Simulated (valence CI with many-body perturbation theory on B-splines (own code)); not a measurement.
## Level structure of Cm23+

Computed by valence CI with perturbative core correlation (CI+MBPT): five valence electrons over a frozen Dirac-Fock core [Xe] 4f14, a basis of 7 s, 7 p, 8 d, 6 f, 4 g, 1 h functions for each j, with the one-electron correlation potential Σ1 (screened to all orders), the two-electron term Σ2, the three-electron term Σ3, Breit, model QED; selected single and double excitations, second order for the rest, scaled by the run's own slope (own B-spline code, finite nucleus).

No measured levels were compared; by estimate terms of the open shell hold to 2 to 4 % of their energy, and close levels can change places. Among the levels kept, up to 320 cm⁻¹ of a level comes from second order outside the variational space, and about a tenth of that is noise between levels of different J, which matters for small intervals. Only levels of the ground parity were solved; by the run's estimate the other parity begins above the list, which can be wrong where configurations are misplaced.

Levels 1 to 32 of 32, with energies above the lowest level, (5d3/2^4 5d5/2) J=5/2. "Leading %" is the weight of the configuration and term that name the level; weights of strongly mixed levels are sums over their largest components and can fall short, so below about 35 % the name and the second component can differ from the true leading terms, or belong to a minority configuration. In the jj column 3d3/2^4 stands for four electrons in 3d with j = 3/2.

```
No.  Configuration  Term     J  E (cm⁻¹)  Leading %  Second component               Leading jj
  1            5d5    4P   5/2         0         26       23 % 5d5 2D     5d3/2^4 5d5/2 (95 %)
  2            5d5    6S   5/2     84984         37       22 % 5d5 2F   5d3/2^3 5d5/2^2 (91 %)
  3            5d5    4G   7/2    107870         33       23 % 5d5 2F   5d3/2^3 5d5/2^2 (99 %)
  4            5d5    4D   3/2    110460         40       28 % 5d5 4P   5d3/2^3 5d5/2^2 (98 %)
  5            5d5    2H  11/2    113420         42       34 % 5d5 4G   5d3/2^3 5d5/2^2 (98 %)
  6            5d5    2G   9/2    120810         30       29 % 5d5 4G   5d3/2^3 5d5/2^2 (96 %)
  7            5d5    2D   5/2    126200         31       28 % 5d5 4D   5d3/2^3 5d5/2^2 (94 %)
  8            5d5    4P   1/2    131370         42       29 % 5d5 2S   5d3/2^3 5d5/2^2 (91 %)
  9            5d5    2F   7/2    135110         40       33 % 5d5 2G   5d3/2^3 5d5/2^2 (97 %)
 10            5d5    2D   3/2    164350         59       22 % 5d5 4F   5d3/2^3 5d5/2^2 (89 %)
 11            5d5    6S   5/2    192120         32       28 % 5d5 2D   5d3/2^2 5d5/2^3 (90 %)
 12            5d5    4D   7/2    207630         52       41 % 5d5 4G   5d3/2^2 5d5/2^3 (98 %)
 13            5d5    2I  11/2    211450         50       48 % 5d5 4G   5d3/2^2 5d5/2^3 (98 %)
 14            5d5    4G   9/2    213970         60       36 % 5d5 2G   5d3/2^2 5d5/2^3 (96 %)
 15            5d5    4D   1/2    219020         77       17 % 5d5 2S   5d3/2^2 5d5/2^3 (97 %)
 16            5d5    2I  13/2    223310        100                    5d3/2^2 5d5/2^3 (100 %)
 17            5d5    4P   3/2    224060         53       34 % 5d5 4F   5d3/2^2 5d5/2^3 (97 %)
 18            5d5    2F   5/2    225660         42       31 % 5d5 4D   5d3/2^2 5d5/2^3 (97 %)
 19            5d5    2H   9/2    238140         52       48 % 5d5 4F   5d3/2^2 5d5/2^3 (99 %)
 20            5d5    2G   7/2    241070         61       35 % 5d5 2F   5d3/2^2 5d5/2^3 (99 %)
 21            5d5    4F   5/2    243200         64       25 % 5d5 2D   5d3/2^2 5d5/2^3 (98 %)
 22            5d5    2D   3/2    245150         85       12 % 5d5 4D   5d3/2^2 5d5/2^3 (89 %)
 23            5d5    4P   1/2    255000         43       38 % 5d5 2P   5d3/2^2 5d5/2^3 (85 %)
 24            5d5    2G   7/2    257070         46       34 % 5d5 2F   5d3/2^2 5d5/2^3 (96 %)
 25            5d5    2G   9/2    272240         78       12 % 5d5 2H   5d3/2^2 5d5/2^3 (97 %)
 26            5d5    2P   3/2    297100         74       24 % 5d5 2D   5d3/2^2 5d5/2^3 (97 %)
 27            5d5    2D   5/2    303510         73       12 % 5d5 4D   5d3/2^2 5d5/2^3 (86 %)
 28            5d5    4P   5/2    318410         32       30 % 5d5 2F     5d3/2 5d5/2^4 (90 %)
 29            5d5    2F   7/2    334350         29       28 % 5d5 4F     5d3/2 5d5/2^4 (99 %)
 30            5d5    2D   3/2    339180         31       30 % 5d5 4D     5d3/2 5d5/2^4 (97 %)
 31            5d5    2H  11/2    340310         56       26 % 5d5 2I     5d3/2 5d5/2^4 (99 %)
 32            5d5    2G   9/2    351160         54       18 % 5d5 2H     5d3/2 5d5/2^4 (96 %)
```

The ionisation energy to 5d4 3P_0 of the next ion comes out as 612.16 eV (NIST: 611 ± 4 eV (theoretical)). All 32 levels together are meant to be complete up to 353960 cm⁻¹.

The calculation behind this took 4.7 min of wall time on one thread of Intel Xeon Platinum 8259CL (Skylake/Cascade Lake). The host was shared with other jobs, which can slow a run.
